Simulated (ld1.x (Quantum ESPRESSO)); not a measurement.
## Transferability test, TM potential for Bk

```
Element                 : Bk (Z = 97)
Generator               : ld1.x (Quantum ESPRESSO) 7.5
Type                    : norm-conserving Troullier–Martins (Kleinman–Bylander form)
Functional              : BLYP
Relativity              : fully relativistic
Frozen core             : [Xe] 4f14 5d10
Valence charge          : 19
Reference configuration : 5f9 6s2 6p6 6d0 7s1 7p0 (charge +1)
Partial waves           : 6p (bound): rc 2.40 bohr; 6d (bound, empty): rc 3.65 bohr; 5f (bound): rc 1.10 bohr; 6s (bound): rc 1.85 bohr
Local potential         : the s channel
Core correction         : Bessel-smoothed model core inside 0.95 bohr
```

Open shells are filled in proportion to 2j + 1 (rel_dist='average').

Occupied shells without a wave of their own: 7s. They enter only through the test configuration that unscreens the potential, and ld1.x also counts them in the model core charge.

Energies are relative to the spin-unpolarised reference configuration 5f9 6s2 6p6 6d0 7s1 7p0; without spin polarisation the order of configurations can differ from experiment.

ld1.x takes every shell without a wave as core, so the model core holds the 7s electrons as well and exchange and correlation see them twice. This cancels in the reference configuration, but the file is broken for other ones, and its errors say nothing about a proper core correction.

| valence configuration | charge | ΔE all-electron (eV) | error AE − PS (meV) |
| --- | --- | --- | --- |
| 5f9 6s2 6p6 6d0 7s2 7p0 | 0 | -6.528 | +440 |
| 5f9 6s2 6p6 6d0 7s0 7p0 | +2 | 12.320 | -923 |
| 5f8 6s2 6p6 6d0 7s0 7p0 | +3 | 36.454 | -1445 |
| 5f8 6s2 6p6 6d0 7s2 7p0 | +1 | 2.326 | +975 |
| 5f9 6s1 6p6 6d0 7s2 7p0 | +1 | 52.927 | +925 |
| 5f9 6s2 6p5 6d0 7s2 7p0 | +1 | 23.151 | +829 |
| 5f9 6s2 6p6 6d0 7s0 7p2 | 0 | 0.183 | -706 |

Levels in the configuration 5f8 6s2 6p6 6d0 7s0 7p0:

| level | all-electron (eV) | pseudo (eV) |
| --- | --- | --- |
| 5f j=5/2 | -32.205 | -32.739 |
| 5f j=7/2 | -30.628 | -31.159 |
| 6s j=1/2 | -81.829 | -82.355 |
| 6p j=1/2 | -60.250 | -60.770 |
| 6p j=3/2 | -47.234 | -47.704 |

A Bessel basis up to 400 Ry misses an occupied level by 1.04 Ry, so cutoffs and ghosts were not judged. The potential misses its own reference levels by up to 0.7 eV.

Time and hardware: the run behind this took 3.6 s (wall time) on one thread (processor not recorded).
